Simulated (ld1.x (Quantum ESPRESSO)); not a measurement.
## Building the PAW potential for plutonium (Pu) (PBE, scalar-relativistic).

plutonium, PAW, made with ld1.x (Quantum ESPRESSO) 7.5 (PBE, scalar-relativistic). Core [Xe] 4f14 5d10, reference 5f6 6s2 6p6 6d0 7s0.5 7p0 (charge +1.5). Waves: 6s (bound): rcut 2.25, rcutus 2.65 bohr; 7s (bound): rcut 2.25, rcutus 2.65 bohr; 6p (bound): rcut 2.80, rcutus 3.25 bohr; 7p (bound, empty): rcut 2.80, rcutus 3.25 bohr; 6d (bound, empty): rcut 3.30, rcutus 3.85 bohr; 6d channel at 1.95 Ry: rcut 3.30, rcutus 3.85 bohr; 5f (bound): rcut 1.00, rcutus 1.30 bohr; 5f channel at -0.1 Ry: rcut 1.00, rcutus 1.30 bohr. Local part: all-electron potential smoothed inside 2.45 bohr (lloc = -1). Core correction: Bessel-smoothed model core inside 0.75 bohr. Augmentation charge: BESSEL, radius 0.70 bohr.

All-electron outer shells of the reference configuration (PBE, scalar-relativistic, ld1.x):

| shell | level (eV) | outermost node (bohr) | outermost maximum (bohr) |
| --- | --- | --- | --- |
| 5p | -232.54 | 0.39 | 0.67 |
| 5d | -115.53 | 0.41 | 0.76 |
| 6s | -58.71 | 0.75 | 1.29 |
| 6p | -32.07 | 0.85 | 1.56 |
| 7s | -11.71 | 1.68 | 3.22 |
| 5f | -11.56 | 0.42 | 0.99 |
| 6d | -9.89 | 1.03 | 2.33 |
| 7p | -7.38 | 2.13 | 4.29 |

(1) Is the overlap operator S = 1 + Σ q|β⟩⟨β| positive definite (Bessel basis up to 400 Ry)?

## Answers

(1) No: its lowest eigenvalue is -0.282, in the p channel, so the generalised eigenproblem breaks down once the basis is large enough.

Test run stopped at test 1 of 7 (negative rho).

The ghost test of this file was not conclusive. Its overlap operator is not positive definite in a basis up to 400 Ry (lowest eigenvalue p -0.28), so the file is unfit for use: the generalised eigenproblem breaks down once the basis is large enough, and its test numbers describe a broken file.

Cost: the calculation behind this needed 1.6 s (wall time) on one thread (processor not recorded).
